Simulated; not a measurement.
A set of 12 reactions (atomization), with CCSD(T)/CBS values in kJ/mol:

| reaction | ΔE |
| --- | --- |
| `OC(F)[SiH2]Br` → Br• + C• + F• + 4 H• + O• + Si• | 3086.7 |
| `N[SiH]1N=C1F` → C• + F• + 3 H• + 2 N• + Si• | 2997.6 |
| `C[Si](O)(O)O` → C• + 6 H• + 3 O• + Si• | 4455.4 |
| `BC(C)(C)Cl` → B• + 3 C• + Cl• + 8 H• | 4857.4 |
| `FCCF` → 2 C• + 2 F• + 4 H• | 3038.3 |
| `CC[O][Al]([O]CC)[O]CC` → Al• + 6 C• + 15 H• + 3 O• | 10051.9 |
| `C#CCCCl` → 4 C• + Cl• + 5 H• | 4082.3 |
| `CC(C)(C)S` → 4 C• + 10 H• + S• | 5703.7 |
| `C=C(N)OC` → 3 C• + 7 H• + N• + O• | 4719.7 |
| `C[SiH2]/C=C/[SiH3]` → 3 C• + 10 H• + 2 Si• | 5392.2 |
| `[SeH][SiH]1C[SiH2]1` → C• + 6 H• + Se• + 2 Si• | 3146.5 |
| `CB(N)F` → B• + C• + F• + 5 H• + N• | 3620.7 |

Computed with an electronic-structure code on PBE0-D4/def2-TZVP structures; ΔE is electronic, products minus reactants. CBS: MP2 limit from def2 TZ/QZ plus the TZ coupled-cluster correction, frozen cores. This one scheme is used for every species, atoms too. DFT in def2-TZVPP. B3LYP here is the variant with VWN-RPA as its local correlation; programs differ in this. Open shells (•) are unrestricted, without spin–orbit coupling. Spin–orbit coupling would lower the free atoms: a little for Al, B, C, Cl, F, O, S, Si; clearly for Br, Se. For Br, Se outer-core shells are correlated without core-valence functions, so the limit isn't a true one: a few kJ/mol of doubt a bond, and 10 to 20 or more in all where bonds break to atoms. Scalar relativity is left out up to krypton. Each species was taken in one conformer, which may not be the lowest. Close contacts that the SMILES don't draw, and that count in the energies: Cl···B 2.09 Å in `BC(C)(C)Cl`.

Task: Give the mean, mean absolute and largest difference (level minus CCSD(T)/CBS, kJ/mol) for: r2SCAN-D4, PBE0-D4, B3LYP-D4, ωB97M-V, B2PLYP, PBE0, B3LYP, MP2/def2-TZVPP, SCS-MP2/def2-TZVPP, CCSD/def2-TZVPP, CCSD(T)/def2-TZVPP, HF/def2-QZVPP, MP2/def2-QZVPP, SCS-MP2/def2-QZVPP. (Best estimate.)

Result: the program gave:
| level | mean | mean absolute | largest |
| --- | --- | --- | --- |
| r2SCAN-D4 | 10.3 | 13.9 | 40.7 |
| PBE0-D4 | 8.9 | 27.4 | -68.9 |
| B3LYP-D4 | -3.8 | 16.9 | -48.4 |
| ωB97M-V | 12.9 | 17.5 | 31.8 |
| B2PLYP | -49.3 | 49.3 | -106.4 |
| PBE0 | -11.2 | 28.3 | -86.4 |
| B3LYP | -42.1 | 43.0 | -97.0 |
| MP2/def2-TZVPP | -43.7 | 43.7 | -106.1 |
| SCS-MP2/def2-TZVPP | -66.2 | 66.2 | -127.1 |
| CCSD/def2-TZVPP | -183.8 | 183.8 | -367.6 |
| CCSD(T)/def2-TZVPP | -117.6 | 117.6 | -236.5 |
| HF/def2-QZVPP | -1228.3 | 1228.3 | -2602.6 |
| MP2/def2-QZVPP | 25.9 | 37.1 | 66.4 |
| SCS-MP2/def2-QZVPP | 11.5 | 16.7 | 41.0 |

The largest T1 diagnostic in the set is 0.018, for Al• (customary mark 0.045).

CCSD(T)/CBS is a level of theory with its own doubt, and the functionals carry their triple-zeta basis error, so these figures describe this set and don't rank the functionals.

Wall-clock times of runs on species here (8 to 25 atoms): PBE0-D4/def2-TZVPP single point (12 runs), 1.4 to 10 s each on 2 to 4 threads, plus one NVIDIA H100 GPU for one of the runs; B97M-V/def2-TZVPP single point (8 runs), 3.3 to 13 s each on 2 to 4 threads, plus one NVIDIA H100 GPU for one of the runs; MP2/def2-QZVPP single point (12 runs), 6 to 52 s each on 2 to 4 threads, plus one NVIDIA H100 GPU for one of the runs; CCSD(T)/def2-TZVPP single point (12 runs), 3.1 s to 6.1 min each on 2 to 4 threads, plus one NVIDIA H100 GPU for 2 of the runs. They ran on various AMD EPYC, Arm Neoverse and Intel Xeon processors (where recorded). Some hosts and some GPUs were shared with other jobs. The program was a development build.
